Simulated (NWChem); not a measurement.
Everything below was run with NWChem. System: C₂H₅FO₂Si, charge 1, spin multiplicity 2, at the geometry of a parent with another charge or spin, in a state set for the comparison that need not be this species' ground state. Its SCF solution wasn't tested for a lower state.

Input file:

```
start mol
memory heap 200 mb stack 800 mb global 1000 mb
charge 1
geometry units angstroms nocenter noautoz noautosym
  O      3.344699     0.215591     0.047051
  C      2.232327     0.285638     0.496391
  C      0.981869    -0.023008    -0.313338
  O     -0.154547     0.097773     0.509286
  Si    -1.686443    -0.440569     0.192239
  F     -2.347798     0.436606    -1.004212
  H      2.018452     0.590411     1.555318
  H      0.944954     0.682623    -1.165482
  H      1.090659    -1.039624    -0.740664
  H     -2.466705    -0.228644     1.428099
  H     -1.653373    -1.848949    -0.279734
end
basis spherical
  * library def2-svp
end
dft
  xc slater vwn_5
  odft
  mult 2
  semidirect memsize 60000000 filesize 0
  iterations 100
end
task dft energy
```

The output up to the point where the run's verdict is printed (cleaned and shortened):

```
             Northwest Computational Chemistry Package (NWChem) 7.3.0
             --------------------------------------------------------

                                NWChem Input Module
                                -------------------

 Scaling coordinates for geometry "geometry" by  1.889725989
 (inverse scale =  0.529177249)

                             Geometry "geometry" -> ""
                             -------------------------

 Output coordinates in angstroms (scale by  1.889725989 to convert to a.u.)

  No.       Tag          Charge          X              Y              Z
 ---- ---------------- ---------- -------------- -------------- --------------
    1 O                    8.0000     3.34469900     0.21559100     0.04705100
    2 C                    6.0000     2.23232700     0.28563800     0.49639100
    3 C                    6.0000     0.98186900    -0.02300800    -0.31333800
    4 O                    8.0000    -0.15454700     0.09777300     0.50928600
    5 Si                  14.0000    -1.68644300    -0.44056900     0.19223900
    6 F                    9.0000    -2.34779800     0.43660600    -1.00421200
    7 H                    1.0000     2.01845200     0.59041100     1.55531800
    8 H                    1.0000     0.94495400     0.68262300    -1.16548200
    9 H                    1.0000     1.09065900    -1.03962400    -0.74066400
   10 H                    1.0000    -2.46670500    -0.22864400     1.42809900
   11 H                    1.0000    -1.65337300    -1.84894900    -0.27973400

 Effective nuclear repulsion energy (a.u.)     290.9851416534

            Nuclear Dipole moment (a.u.)
            ----------------------------
        X                 Y               Z
 ---------------- ---------------- ----------------
    -0.0000094486    -0.0000056692    -0.0000207870


 Summary of "ao basis" -> "" (spherical)
 ------------------------------------------------------------------------------
       Tag                 Description            Shells   Functions and Types
 ---------------- ------------------------------  ------  ---------------------
[...]
 d= 0,ls=0.5,diis    75   -614.7814116925 -2.61D-05  2.90D-06  2.71D-05    77.2
                                                     3.98D-05  2.82D-05
 d= 0,ls=0.5,diis    76   -614.7814338877 -2.22D-05  1.59D-05  2.56D-05    78.2
                                                     3.77D-05  2.60D-05
 d= 0,ls=0.5,diis    77   -614.7814433726 -9.48D-06  9.67D-06  4.30D-05    79.2
                                                     3.57D-05  3.54D-05
 d= 0,ls=0.5,diis    78   -614.7814556363 -1.23D-05  1.74D-05  5.25D-05    80.3
                                                     3.92D-05  4.00D-05
 d= 0,ls=0.5,diis    79   -614.7814866736 -3.10D-05  1.01D-05  2.03D-05    81.2
                                                     3.50D-05  2.59D-05
 d= 0,ls=0.5,diis    80   -614.7814989295 -1.23D-05  1.38D-05  2.76D-05    81.9
                                                     3.33D-05  2.88D-05
 d= 0,ls=0.5,diis    81   -614.7815031285 -4.20D-06  1.01D-05  4.48D-05    82.8
                                                     3.09D-05  3.89D-05
 d= 0,ls=0.5,diis    82   -614.7815090130 -5.88D-06  4.20D-06  5.62D-05    83.6
                                                     3.02D-05  4.51D-05
 d= 0,ls=0.5,diis    83   -614.7815196437 -1.06D-05  9.98D-06  5.32D-05    84.4
                                                     3.09D-05  4.64D-05
 d= 0,ls=0.5,diis    84   -614.7815398068 -2.02D-05  3.99D-06  3.21D-05    85.5
                                                     2.88D-05  3.51D-05
 d= 0,ls=0.5,diis    85   -614.7815509204 -1.11D-05  3.09D-05  3.48D-05    86.4
                                                     4.16D-05  3.56D-05
 d= 0,ls=0.5,diis    86   -614.7815853820 -3.45D-05  8.83D-06  2.71D-06    87.2
                                                     3.46D-05  1.17D-05
 d= 0,ls=0.5,diis    87   -614.7816012457 -1.59D-05  4.31D-06  1.88D-06    88.0
                                                     3.21D-05  8.64D-06
 d= 0,ls=0.5,diis    88   -614.7816141124 -1.29D-05  1.03D-05  1.86D-06    88.8
                                                     2.92D-05  7.56D-06
 d= 0,ls=0.5,diis    89   -614.7816235919 -9.48D-06  2.30D-05  5.50D-06    89.7
                                                     2.81D-05  8.90D-06
 d= 0,ls=0.5,diis    90   -614.7816249633 -1.37D-06  8.39D-06  2.14D-05    90.5
                                                     2.50D-05  1.69D-05
 d= 0,ls=0.5,diis    91   -614.7816312404 -6.28D-06  8.51D-06  2.12D-05    91.4
                                                     2.46D-05  1.86D-05
 d= 0,ls=0.5,diis    92   -614.7816348916 -3.65D-06  9.56D-06  2.41D-05    92.3
                                                     2.46D-05  2.21D-05
 d= 0,ls=0.5,diis    93   -614.7816339809  9.11D-07  3.85D-06  3.31D-05    93.2
                                                     2.27D-05  3.09D-05
 d= 0,ls=0.5,diis    94   -614.7816359576 -1.98D-06  4.08D-06  3.60D-05    94.1
                                                     2.16D-05  3.56D-05
 d= 0,ls=0.5,diis    95   -614.7816363100 -3.52D-07  1.26D-05  4.16D-05    95.0
                                                     2.32D-05  4.08D-05
 d= 0,ls=0.5,diis    96   -614.7816520262 -1.57D-05  2.04D-05  2.47D-05    95.9
                                                     2.79D-05  2.95D-05
 d= 0,ls=0.5,diis    97   -614.7816710585 -1.90D-05  1.01D-05  6.82D-06    96.8
                                                     2.56D-05  1.43D-05
 d= 0,ls=0.5,diis    98   -614.7816823722 -1.13D-05  4.10D-06  3.37D-06    97.7
                                                     2.39D-05  8.81D-06
 d= 0,ls=0.5,diis    99   -614.7816909991 -8.63D-06  7.18D-06  1.48D-06    98.5
                                                     2.14D-05  5.85D-06
 d= 0,ls=0.5,diis   100   -614.7816969935 -5.99D-06  5.64D-06  1.77D-06    99.5
                                                     2.10D-05  6.12D-06
```

The run did not converge; its last values are not results. The next line reads: Calculation failed to converge. NWChem stopped with the message: dft energy failed.
